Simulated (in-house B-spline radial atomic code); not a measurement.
# Binding energies in the curium ion Cm⁸¹⁺

NIST's tabulated ground configuration is [Ne] 3s2 3p3; each binding energy is the energy of the ion with one electron taken from that subshell, relaxed, less that of the parent. All numbers are computed (Dirac-Hartree-Fock, average of configuration; Fermi nucleus of rms radius 5.81532 fm) with an all-electron radial atomic-structure program (B-spline basis), not measured. Energies include first-order Breit, QED and recoil terms.

| subshell | X-ray name | binding energy (eV) | -ε (eV) | relaxation (eV) |
| --- | --- | --- | --- | --- |
| 1s | K | 136191 | 137077.0 | 37.7 |
| 2s | L1 | 32117.9 | 32245.8 | 7.1 |
| 3s | M1 | 12851 | 12883.1 | 0.8 |
| 3p | M2,3 | 11709.8 | 11731.3 | 0.8 |

Relaxation = -ε minus the binding energy without Breit, QED and recoil terms.

Problem. What does it cost to remove two 1s electrons?

Solution. 274730 eV, which is 2345 eV more than the two single binding energies together.

Time and hardware: 12 timed runs behind this took 0.26 to 0.55 s of wall time each (median 0.31 s), on one thread (processor not recorded).
